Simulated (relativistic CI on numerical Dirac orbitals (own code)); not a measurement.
Bh3+ (6d4) in a crystal field

Calculated by Dirac-Coulomb-Breit CI, separate exchange-only KLI orbitals for each configuration, QED by a radiative potential, valence Slater integrals scaled by 0.85, one configuration in a parametric crystal field (own radial code).

Field parameters in Wybourne normalisation: D3d B²₀ = −7Dσ, B⁴₀ = −14Dq − 21Dτ, B⁴₃ = −14√(10/7) Dq. The field is a parameter set, without covalency.

S and J are read from ⟨S²⟩ = S(S + 1) and ⟨J²⟩ = J(J + 1) of each level; they are not fictitious spins.

D3d, 10Dq = 25000, Dσ = -1200, Dτ = -210 cm⁻¹, the lowest 10 levels:

```json
{"E (cm⁻¹)": "0.0", "Degeneracy": "1", "Irrep": "A1", "S": "1.09", "J": "3.15"}
{"E (cm⁻¹)": "6047", "Degeneracy": "1", "Irrep": "A2", "S": "1.17", "J": "3.62"}
{"E (cm⁻¹)": "7332", "Degeneracy": "2", "Irrep": "E", "S": "1.17", "J": "3.50"}
{"E (cm⁻¹)": "10692", "Degeneracy": "1", "Irrep": "A1", "S": "0.78", "J": "4.00"}
{"E (cm⁻¹)": "10931", "Degeneracy": "2", "Irrep": "E", "S": "1.00", "J": "3.76"}
{"E (cm⁻¹)": "11687", "Degeneracy": "2", "Irrep": "E", "S": "1.04", "J": "3.53"}
{"E (cm⁻¹)": "18599", "Degeneracy": "1", "Irrep": "A1", "S": "1.12", "J": "3.87"}
{"E (cm⁻¹)": "19540", "Degeneracy": "2", "Irrep": "E", "S": "1.18", "J": "3.96"}
{"E (cm⁻¹)": "20912", "Degeneracy": "2", "Irrep": "E", "S": "1.59", "J": "3.33"}
{"E (cm⁻¹)": "21360", "Degeneracy": "1", "Irrep": "A2", "S": "1.88", "J": "2.98"}
```

D3d, 10Dq = 25000, Dσ = 1200, Dτ = -210 cm⁻¹, the lowest 10 levels:

```
E (cm⁻¹)  Degeneracy  Irrep     S     J
     0.0           1     A1  1.11  3.11
    6582           2      E  1.18  3.57
    7680           1     A2  1.25  3.40
   10115           2      E  0.92  3.78
   10998           2      E  1.02  3.59
   11092           1     A1  0.91  3.96
   19425           1     A1  1.34  3.63
   19691           2      E  1.18  3.94
   19769           2      E  1.17  3.88
   20763           1     A2  1.84  2.96
```

D3d, 10Dq = 25000, Dσ = 980, Dτ = -210 cm⁻¹, the lowest 16 levels:

| E (cm⁻¹) | Degeneracy | Irrep | S | J |
| --- | --- | --- | --- | --- |
| 0.0 | 1 | A1 | 1.11 | 3.11 |
| 6736 | 2 | E | 1.19 | 3.55 |
| 7512 | 1 | A2 | 1.24 | 3.42 |
| 10194 | 2 | E | 0.93 | 3.78 |
| 10947 | 2 | E | 1.01 | 3.59 |
| 11046 | 1 | A1 | 0.90 | 3.97 |
| 19425 | 1 | A1 | 1.33 | 3.65 |
| 19690 | 2 | E | 1.18 | 4.03 |
| 19809 | 2 | E | 1.21 | 3.75 |
| 20838 | 1 | A2 | 1.86 | 2.96 |
| 21926 | 1 | A1 | 1.34 | 3.64 |
| 22013 | 2 | E | 1.67 | 3.12 |
| 22063 | 1 | A2 | 1.76 | 3.02 |
| 22472 | 1 | A1 | 1.75 | 3.06 |
| 22544 | 2 | E | 1.56 | 3.38 |
| 23065 | 2 | E | 1.35 | 3.67 |

D3d, 10Dq = 25000, Dσ = 760, Dτ = -210 cm⁻¹, the lowest 10 levels:

| E (cm⁻¹) | Degeneracy | Irrep | S | J |
| --- | --- | --- | --- | --- |
| 0.0 | 1 | A1 | 1.11 | 3.10 |
| 6876 | 2 | E | 1.20 | 3.54 |
| 7346 | 1 | A2 | 1.23 | 3.44 |
| 10271 | 2 | E | 0.94 | 3.79 |
| 10915 | 2 | E | 1.00 | 3.59 |
| 11002 | 1 | A1 | 0.88 | 3.99 |
| 19412 | 1 | A1 | 1.31 | 3.67 |
| 19650 | 2 | E | 1.18 | 4.01 |
| 19897 | 2 | E | 1.24 | 3.74 |
| 20917 | 1 | A2 | 1.87 | 2.97 |

D3d, 10Dq = 25000, Dσ = 550, Dτ = -210 cm⁻¹, the lowest 10 levels:

| E (cm⁻¹) | Degeneracy | Irrep | S | J |
| --- | --- | --- | --- | --- |
| 0.0 | 1 | A1 | 1.11 | 3.10 |
| 6994 | 2 | E | 1.20 | 3.53 |
| 7192 | 1 | A2 | 1.22 | 3.46 |
| 10343 | 2 | E | 0.94 | 3.80 |
| 10905 | 2 | E | 1.00 | 3.58 |
| 10961 | 1 | A1 | 0.87 | 4.00 |
| 19386 | 1 | A1 | 1.29 | 3.70 |
| 19615 | 2 | E | 1.18 | 4.00 |
| 19989 | 2 | E | 1.28 | 3.72 |
| 20995 | 1 | A2 | 1.88 | 2.98 |

Levels of this model without a field, named by their leading LS term: 5D_0 0, 5D_1 6887, 5D_2 11819, 5D_3 14927, 5D_4 15496, 5D_0 21680, 3H_4 22900, 3G_3 25723 cm⁻¹.
